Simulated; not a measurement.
Ionisation ladder of iodine, from I I to I IV. Each ion is in the ground configuration listed by NIST, and IE = E(next ion) - E(this ion). All-electron calculation, scalar-relativistic Kohn-Sham, PBEsol, spin-polarised, spherical densities, finite nucleus; open shells are filled with parallel spins first (spin-orbit coupling, left out, can overturn this in heavy ions); Fermi nuclear charge, rms radius 4.75 fm. Program: a radial shooting solver on a logarithmic mesh with Libxc functionals.

| species | configuration | IE, Delta-SCF (eV) | <r> HOMO (bohr) | IE, NIST (eV) | kind | error (eV) |
|---|---|---|---|---|---|---|
| I I | [Kr] 4d10 5s2 5p5 | 10.584 | 2.48 | 10.451 | exp. | +0.132 |
| I II | [Kr] 4d10 5s2 5p4 | 18.657 | 2.33 | 19.131 | exp. | -0.475 |
| I III | [Kr] 4d10 5s2 5p3 | 30.308 | 2.19 | 29.57 | exp. | +0.738 |
| I IV | [Kr] 4d10 5s2 5p2 | 40.212 | 2.10 | 40.36 | exp. | -0.145 |

Reference values: NIST Atomic Spectra Database (measured). Errors are taken from the NIST values before rounding. The ionisation energy per charge of the ion left behind rises most, in proportion, at I III ([Kr] 4d10 5s2 5p3), from 9.328 to 10.103 eV. Against the entries that are not theoretical the mean signed error is +0.2 % and the largest +2.5 %. Open shells are spherical and high-spin; term and fine-structure splittings are not resolved. Spin-orbit splitting is averaged out at the scalar-relativistic level.

Cost: 5 timed runs behind this took 0.22 to 4 s of wall time each (median 0.22 s), on one thread (processor not recorded).
